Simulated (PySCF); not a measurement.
Isomers of C7H8OS, from PBE0-D3(BJ)/def2-SVP geometry optimisation, gas phase (PySCF). One conformer each, no zero-point energy, no frequencies.

Question: Which isomer lies lowest at this level?
A. `[OH:1][CH2:2][c:3]1[cH:4][cH:5][cH:6][cH:7][c:8]1[SH:9]` with H–O1–C2–C3 52°, O1–C2–C3–C4 -120°, C7–C8–S9–H 153°: A = 2013, B = 1272, C = 816.4 MHz, dipole 2.30 D
B. `[cH:1]1[cH:2][s:3][c:4]([CH:5]2[CH2:6][O:7][CH2:8]2)[cH:9]1` with S3–C4–C5–C6 -132°: A = 3559, B = 876.2, C = 782.3 MHz, dipole 1.42 D
C. `[CH3:1][S@:2](=[O:3])[c:4]1[cH:5][cH:6][cH:7][cH:8][cH:9]1` with C1–S2–C4–C5 -79°: A = 3120, B = 962.3, C = 820.3 MHz, dipole 3.88 D

Answer: A. That is 2-mercaptobenzyl alcohol (`Sc1ccccc1CO`), 32.1 kcal/mol below the next.

| SMILES | mapped SMILES | E (Eh) | relative (kcal/mol) | relative (kJ/mol) | dipole (D) |
| --- | --- | --- | --- | --- | --- |
| OCc1ccccc1S | [OH:1][CH2:2][c:3]1[cH:4][cH:5][cH:6][cH:7][c:8]1[SH:9] | -744.07305 | 0.0 | 0.0 | 2.30 |
| c1csc(C2COC2)c1 | [cH:1]1[cH:2][s:3][c:4]([CH:5]2[CH2:6][O:7][CH2:8]2)[cH:9]1 | -744.02186 | 32.1 | 134.4 | 1.42 |
| C[S@](=O)c1ccccc1 | [CH3:1][S@:2](=[O:3])[c:4]1[cH:5][cH:6][cH:7][cH:8][cH:9]1 | -744.01985 | 33.4 | 139.7 | 3.88 |

As drawn, the lowest has an O–H bond and an S–H bond, which the highest lacks; the highest has an S=O bond, which the lowest lacks.

Cost: 3 timed runs behind this (PBE0-D3(BJ)/def2-SVP geometry optimisation; inputs of 17 atoms) took 86 s to 3.5 min of wall time each, on one thread of Arm Neoverse V2 (where recorded). Some hosts were shared, so the times are rough.
